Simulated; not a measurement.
Reactions of C$_{2}$H$_{4}$O$_{2}$S (`O=CC(O)S`).

Calculated with an electronic-structure code (gas phase, PBE0-D4/def2-TZVP geometries, no zero-point term in ΔE). CBS: MP2 limit from def2 TZ/QZ plus the TZ coupled-cluster correction, frozen cores. This one scheme is used for every species, atoms too. No spin–orbit coupling; open shells (•) take unrestricted orbitals. Spin–orbit coupling would lower the free atoms: a little for C, O, S. For Ge outer-core shells are correlated without core-valence functions, so the limit isn't a true one: a few kJ/mol of doubt a bond, and 10 to 20 or more in all where bonds break to atoms. Scalar relativity is left out up to krypton. Each species was taken in one conformer, which may not be the lowest.

```tsv
reaction	CCSD(T)/CBS(def2) (eV)
`O=CC(O)S` → 2 C• + 4 H• + 2 O• + S•	?
`O=CC(O)S` + `[CH3][GeH2][Cl]` → `[CH3][GeH]([Cl])[CH]=O` + `OCS`	0.35
`O=CC(O)S` + `[SiH3]S` → `OC(S)S[SiH3]` + `C=O`	0.53
`O=CC(O)S` + `CCO` → `CCOC=O` + `OCS`	-0.35
`O=CC(O)S` + H₂ → `OCS` + `C=O`	?
`O=CC(O)S` + H₂ → `O=CCO` + H₂S	-0.60
`O=CC(O)S` + NH₃ → `NC(S)C=O` + H₂O	?
`O=CC(O)S` + H–F → `O=CC(O)F` + H₂S	0.22
`O=CC(O)S` + H₂ → `O=CCS` + H₂O	-0.91
```

**Question.** Fill in the missing values. (Estimate.)

**Answer.** Computed: `O=CC(O)S` → 2 C• + 4 H• + 2 O• + S•: +36.22 eV; `O=CC(O)S` + H₂ → `OCS` + `C=O`: -0.02 eV; `O=CC(O)S` + NH₃ → `NC(S)C=O` + H₂O: -0.01 eV.

Largest T1 diagnostic: 0.015, for `C=O`.

Wall-clock times of runs on species here (2 to 11 atoms): PBE0-D4/def2-TZVP relaxation (18 runs), 0.15 to 75 s each on 2 to 4 threads; PBE0-D4/def2-TZVP vibrational analysis (14 runs), 0.15 s to 3 min each on 2 threads. They ran on various AMD EPYC, Arm Neoverse and Intel Xeon processors (where recorded). Some hosts were shared, so the times are rough. The program was a development build.
